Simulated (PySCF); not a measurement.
# Po: electron affinity

Po- [Xe] 4f14 5d10 6s2 6p5 (2P) → Po [Xe] 4f14 5d10 6s2 6p4 (3P), as a difference of total energies. All numbers are calculated (PySCF 2.14, the spin-free X2C one-electron Hamiltonian (Gaussian nucleus), in aug-cc-pwCVTZ-DK3 (11s10p8d5f1g, 125 functions)). The calculations carry no spin-orbit coupling.

```tsv
method	electron affinity (eV)
UHF	0.917
PW91	2.011
TPSS	1.928
```

Spin-orbit coupling is strong in these open shells (close to jj coupling). The scalar numbers leave it out and a first-order estimate fails, so it can dominate the gap to the real levels.

In the anion the highest occupied orbital energy is positive at PW91, TPSS, a self-interaction effect; the basis confines that electron, and the energy difference can still be sensible.
